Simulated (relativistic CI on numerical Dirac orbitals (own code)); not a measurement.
**Hyperfine structure of Pa⁵²⁺, mass number 231**

Calculated at this level of theory: Dirac-Coulomb-Breit CI, orbitals from a KLI potential per configuration, QED by a radiative potential, unscaled Slater integrals (own radial code, finite nucleus).

Configuration list (outside the closed core [Ar] 3d10): 4s2 4p6 4d3, 4s2 4p6 4d2 4f, 4s2 4p5 4d4, 4s 4p6 4d4, 4s 4p6 4d3 4f, 4s2 4p6 4d2 5s, 4s2 4p6 4d 4f 5s, 4s2 4p6 4d2 5p, 4s2 4p6 4d2 5d, 4s2 4p5 4d3 5s, 4s2 4p6 4d 4f2, 4s2 4p6 4f3, 4s 4p6 4d 4f3, 4s2 4p6 4f2 5s, 4s2 4p6 4f2 5p, 4s2 4p6 4d 5s2, 4s2 4p6 4f 5s2, 4s 4p6 4d 4f 5s2, 4s2 4p6 5s2 5p. Double excitations out of closed p, d and f shells are left out; levels of such configurations are missing from the list, as are those of other unlisted configurations, and high levels can miss mixing partners. These lack a partner that the ground configuration has and come out too high: 4s2 4p6 4d2 5d, 4s2 4p5 4d3 5s.

Nuclear spin I = 3/2, μ = 1.99 μN, Q = -1.72 b (tables of Stone and Pyykkö). The electronic factors are computed for point nuclear moments, without core polarisation or the Bohr-Weisskopf and QED corrections.

```
              Level  E (cm⁻¹)  A (MHz)  B (MHz)
 4s2 4p6 4d3 4F_5/2    410225    49780    43200
 4s2 4p6 4d3 4P_1/2    457960   -38300         
 4s2 4p6 4d3 2G_7/2    458636    54930   -33300
 4s2 4p6 4d3 4F_7/2    858766    38980    15100
 4s2 4p6 4d3 2P_1/2    911847   -19490         
4s2 4p6 4d3 2H_11/2    927124    47670  -157000
```

Levels with J = 0, under 50 % of one LS term, or S terms without an open s electron are left out. Small factors come from cancelling terms and can be off by tens of per cent or more.

At this charge energies of transitions that change n are usually good to better than 1 %, and those within a shell (Δn = 0) to a few per cent.

**Question.** Give the hyperfine levels of 4s2 4p6 4d3 4F_5/2 relative to its centre of gravity.

**Answer.** With K = F(F + 1) − I(I + 1) − J(J + 1), E = AK/2 + B[¾K(K + 1) − I(I + 1)J(J + 1)]/[2I(2I − 1)J(2J − 1)]: F = 1: -231100, F = 2: -166100, F = 3: -36210, F = 4: 197500 MHz.

LS names give the leading component of a level, which can be under half, so a name can repeat, a term be missing and a line seem to break the LS rules.

Time and hardware: the run behind this took 1.4 s (wall time) on one thread of Arm Neoverse V2. The host was shared, so the time is rough.
